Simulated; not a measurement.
Cf V, configuration [Xe] 4f14 5d10 5f8.25 6s1.75 6p6 (fractional occupations, a model configuration).

Calculated with a radial shooting solver on a logarithmic mesh with Libxc functionals: scalar-relativistic Kohn-Sham, PBEsol, spin-polarised, spherical densities, finite nucleus; open shells are filled with parallel spins first (spin-orbit coupling, left out, can overturn this in heavy ions); Fermi nuclear charge, rms radius 5.84 fm (estimated from 0.836 A^(1/3) + 0.57 fm).

Energy parts (eV):
total: -895305.35
kinetic: 1082106.64
electron-nucleus: -2289225.63
Hartree: 325985.93
exchange-correlation: -14172.29

Orbitals (lengths in bohr, moments of r in powers of bohr; <r^-3> diverges for s and p1/2; r(max) is where P^2 peaks; r(90%) holds 90 % of the orbital's charge):
| orbital | occ. | eigenvalue (eV) | r(90%) | r(max) | <r^-3> |
|---|---|---|---|---|---|
| 1s up | 1 | -135490.5 | 0.0231 | 0.007215 | - |
| 1s down | 1 | -135490.5 | 0.0231 | 0.007215 | - |
| 2s up | 1 | -26006.92 | 0.0815 | 0.04371 | - |
| 2s down | 1 | -26006.87 | 0.0815 | 0.04371 | - |
| 2p up | 3 | -21112.04 | 0.0809 | 0.03807 | 62420 |
| 2p down | 3 | -21112.00 | 0.0809 | 0.03807 | 62420 |
| 3s up | 1 | -6732.738 | 0.198 | 0.1243 | - |
| 3s down | 1 | -6731.917 | 0.198 | 0.1243 | - |
| 3p up | 3 | -5393.525 | 0.210 | 0.1286 | 15520 |
| 3p down | 3 | -5392.660 | 0.210 | 0.1286 | 15530 |
| 3d up | 5 | -4340.021 | 0.198 | 0.1055 | 1622 |
| 3d down | 5 | -4339.329 | 0.198 | 0.1055 | 1622 |
| 4s up | 1 | -1811.064 | 0.413 | 0.2758 | - |
| 4s down | 1 | -1810.503 | 0.413 | 0.2758 | - |
| 4p up | 3 | -1374.537 | 0.453 | 0.2978 | 4222 |
| 4p down | 3 | -1374.045 | 0.453 | 0.2979 | 4221 |
| 4d up | 5 | -973.6229 | 0.479 | 0.3003 | 407.2 |
| 4d down | 5 | -973.0747 | 0.479 | 0.3004 | 407.1 |
| 4f up | 7 | -563.0552 | 0.485 | 0.2575 | 93.39 |
| 4f down | 7 | -562.2345 | 0.485 | 0.2576 | 93.39 |
| 5s up | 1 | -449.7133 | 0.830 | 0.5637 | - |
| 5s down | 1 | -447.1773 | 0.829 | 0.5630 | - |
| 5p up | 3 | -310.6439 | 0.947 | 0.6298 | 1072 |
| 5p down | 3 | -307.4428 | 0.944 | 0.6286 | 1080 |
| 5d up | 5 | -174.7507 | 1.12 | 0.7037 | 86.68 |
| 5d down | 5 | -171.0137 | 1.12 | 0.7017 | 87.47 |
| 6s up | 1 | -101.3386 | 1.79 | 1.173 | - |
| 6s down | 0.75 | -97.9342 | 1.81 | 1.177 | - |
| 6p up | 3 | -66.5624 | 2.20 | 1.399 | 189.0 |
| 6p down | 3 | -64.0869 | 2.24 | 1.413 | 179.7 |
| 5f up | 7 | -50.3265 | 1.68 | 0.8588 | 10.98 |
| 5f down | 1.25 | -46.5982 | 1.72 | 0.8571 | 10.81 |

The highest occupied level is 5f down at -46.598 eV. The spin density at the nucleus is 687.2 e/bohr^3 (1s 2.0, 2s -3.6, 3s -24.3, 4s 21.2, 5s -85.9, 6s 777.7). Summed over all electrons, <r^2> = 45.31 bohr^2, which gives a Langevin (diamagnetic) susceptibility term of -35.9 x 10^-6 cm^3/mol. The density falls to 0.001 e/bohr^3 at r = 3.22 bohr. The electron density at the nucleus is 1.147e+07 e/bohr^3 (large components only). Spin moment in Bohr magnetons: 6.

The calculation behind this took 0.32 s (wall time) on one thread (processor not recorded).
